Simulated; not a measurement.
Consider the substitution at a C–Si bond: `C=C[Si](O)(O)C=C` + `[OH][Ti]([Cl])([Cl])[Cl]` → `C=C[O][Ti]([Cl])([Cl])[Cl]` + `C=C[SiH](O)O`.

Program: an electronic-structure code. Geometries: PBE0-D4/def2-TZVP. ΔE: electronic, gas phase. CBS: MP2 limit from def2 TZ/QZ plus the TZ coupled-cluster correction, frozen cores. Functionals use def2-TZVPP. B3LYP here is the variant with VWN-RPA as its local correlation; programs differ in this. For Ti outer-core shells are correlated without core-valence functions, which leaves a few kJ/mol of doubt a bond. Scalar relativity is left out up to krypton. One conformer a species, not always the lowest.

`C=C[Si](O)(O)C=C`:

Z-matrix (Å, degrees):
```
Si
C 1 1.852
O 1 1.648 2 104.5
O 1 1.647 2 111.9 3 -120.9
C 1 1.854 2 112.8 3 122.4
C 2 1.331 1 123.5 3 -7.9
H 2 1.089 1 118.3 3 172.3
H 3 0.958 1 117.2 2 163.1
H 4 0.959 1 116.8 2 57.8
C 5 1.331 1 122.8 2 -25.1
H 5 1.090 1 119.0 2 154.7
H 6 1.086 2 121.2 1 0.1
H 6 1.087 2 122.2 1 179.8
H 10 1.087 5 122.4 1 -179.6
H 10 1.087 5 121.5 1 0.7
```

`[OH][Ti]([Cl])([Cl])[Cl]`:

Z-matrix (Å, degrees):
```
Ti
Cl 1 2.180
Cl 1 2.179 2 110.3
O 1 1.745 2 109.5 3 120.1
Cl 1 2.179 2 110.3 3 -119.8
H 4 0.958 1 146.7 2 179.4
```

`C=C[O][Ti]([Cl])([Cl])[Cl]`:

```xyz
10

C     1.010   -1.024    1.549
C     1.113   -0.614    0.294
O     0.138    0.061   -0.337
Ti   -1.158    0.930   -1.105
Cl   -2.944   -0.321   -1.062
Cl   -1.509    2.770    0.012
Cl   -0.591    1.382   -3.163
H     1.831   -1.563    2.001
H     0.122   -0.833    2.137
H     1.988   -0.787   -0.325
```

`C=C[SiH](O)O`:

```xyz
11

C    -0.542   -0.291   -1.776
C    -0.953    0.008   -0.546
Si    0.200    0.442    0.833
O     1.707    0.290    0.190
O    -0.038   -0.516    2.148
H    -1.236   -0.552   -2.571
H     0.512   -0.286   -2.035
H    -2.023   -0.010   -0.341
H    -0.009    1.808    1.371
H     2.446    0.570    0.732
H    -0.064   -1.463    1.995
```

```json
{"level": "PBE-D4", "ΔE (kJ/mol)": "40.7", "difference from CCSD(T)/CBS": "-11.1"}
{"level": "r2SCAN-D4", "ΔE (kJ/mol)": "43.7", "difference from CCSD(T)/CBS": "-8.1"}
{"level": "PBE0-D4", "ΔE (kJ/mol)": "46.8", "difference from CCSD(T)/CBS": "-5.0"}
{"level": "B3LYP-D4", "ΔE (kJ/mol)": "42.7", "difference from CCSD(T)/CBS": "-9.1"}
{"level": "PBE", "ΔE (kJ/mol)": "37.4", "difference from CCSD(T)/CBS": "-14.4"}
{"level": "r2SCAN", "ΔE (kJ/mol)": "43.0", "difference from CCSD(T)/CBS": "-8.8"}
{"level": "PBE0", "ΔE (kJ/mol)": "44.0", "difference from CCSD(T)/CBS": "-7.8"}
{"level": "B3LYP", "ΔE (kJ/mol)": "37.3", "difference from CCSD(T)/CBS": "-14.5"}
{"level": "MP2/def2-TZVPP", "ΔE (kJ/mol)": "50.0", "difference from CCSD(T)/CBS": "-1.8"}
{"level": "SCS-MP2/def2-TZVPP", "ΔE (kJ/mol)": "47.6", "difference from CCSD(T)/CBS": "-4.2"}
{"level": "CCSD/def2-TZVPP", "ΔE (kJ/mol)": "51.8", "difference from CCSD(T)/CBS": "0.0"}
{"level": "CCSD(T)/def2-TZVPP", "ΔE (kJ/mol)": "48.3", "difference from CCSD(T)/CBS": "-3.5"}
{"level": "MP2/def2-QZVPP", "ΔE (kJ/mol)": "51.9", "difference from CCSD(T)/CBS": "0.1"}
{"level": "SCS-MP2/def2-QZVPP", "ΔE (kJ/mol)": "49.9", "difference from CCSD(T)/CBS": "-1.9"}
{"level": "MP2/CBS(def2)", "ΔE (kJ/mol)": "53.5", "difference from CCSD(T)/CBS": "1.7"}
{"level": "CCSD/CBS(def2)", "ΔE (kJ/mol)": "55.3", "difference from CCSD(T)/CBS": "3.5"}
{"level": "CCSD(T)/CBS", "ΔE (kJ/mol)": "51.8", "difference from CCSD(T)/CBS": "0"}
```

Largest T1 diagnostic among the species: 0.024, so the coupled-cluster value is less sure than usual.

In def2-TZVPP, CCSD(T) changes the Hartree–Fock value by +3.3 kJ/mol (the triples alone add −3.5 kJ/mol) and MP2 changes it by +5.0 kJ/mol. From PBE to PBE0 (25 % exact exchange), in def2-TZVPP and without D4, ΔE moves by +6.6 kJ/mol. The D4 term adds +5.4 kJ/mol with B3LYP and +2.8 kJ/mol with PBE0; it sums over pairs of atoms, weighted by their polarisabilities, and B3LYP, whose exchange is more repulsive, gets the larger term.

CCSD(T)/CBS has its own doubt, a few kJ/mol and more with outer-core shells, so smaller differences from it don't rank the levels.

Wall-clock times of runs on species here (6 to 15 atoms): PBE-D4/def2-TZVPP single point (4 runs), 1.9 to 3.5 s each on 2 to 4 threads, plus one NVIDIA H100 GPU for 2 of the runs; PBE0-D4/def2-TZVPP single point (4 runs), 2 to 3.4 s each on 2 to 4 threads, plus one NVIDIA H100 GPU for 2 of the runs; r2SCAN-D4/def2-TZVPP single point (4 runs), 2.8 to 4.8 s each on 2 to 4 threads, plus one NVIDIA H100 GPU for 2 of the runs; MP2/def2-QZVPP single point (4 runs), 4.2 to 20 s each on 2 to 4 threads, plus one NVIDIA H100 GPU for 2 of the runs; CCSD(T)/def2-TZVPP single point (4 runs), 8 s to 2.3 min each on 2 to 4 threads, plus one NVIDIA H100 GPU for 2 of the runs; PBE0-D4/def2-TZVP vibrational analysis (2 runs), 77 s to 2.1 min each on 4 threads. They ran on various AMD EPYC, Arm Neoverse and Intel Xeon processors. The hosts and some GPUs were shared, and the program was a development build.
